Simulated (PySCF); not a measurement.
B(CF3)(H)(OH) (CH2BF3O), SMILES C(F)(F)(BO)F. Atoms are numbered in the order given.

```xyz
8

B      0.7630    -1.0364     0.0000
C      0.0462     0.4074     0.0000
F      0.3708     1.1312    -1.0876
F      0.3708     1.1312     1.0876
F     -1.3106     0.2794     0.0000
H      1.9600    -1.1294     0.0000
O      0.0020    -2.1342     0.0000
H     -0.9483    -1.9349     0.0000
```

Geometry: B3LYP-D3(BJ)/def2-SVP. The values are those of a single conformer.

The numbers are results of PySCF with PBE/def2-TZVP, not measurements.

Atomic charges (e):

| atom | Löwdin | meta-Löwdin | IAO | Mulliken |
|---|---|---|---|---|
| B1 | -0.52 | 0.17 | ? | -0.03 |
| C2 | -0.67 | 0.64 | 0.63 | 0.41 |
| F3 | 0.22 | -0.25 | -0.26 | -0.13 |
| F4 | 0.22 | -0.25 | -0.26 | -0.13 |
| F5 | 0.19 | -0.27 | -0.28 | -0.17 |
| H6 | 0.07 | 0.03 | ? | 0.03 |
| O7 | 0.26 | -0.41 | -0.45 | -0.30 |
| H8 | 0.22 | 0.36 | ? | 0.33 |

Question: Fill in the missing entries. (Estimate from the structure and the level; the computed values follow.)

Answer: 
- B1, IAO: 0.22
- H6, IAO: 0.02
- H8, IAO: 0.37

Computed Mayer and Wiberg (Löwdin basis) orders of the bonds:
```
bond   Mayer  Wiberg
-----  -----  ------
B1–C2   0.96    1.07
C2–F3   1.14    1.76
C2–F4   1.14    1.76
C2–F5   1.09    1.70
B1–H6   0.97    0.89
B1–O7   1.51    2.16
O7–H8   0.85    0.91
```
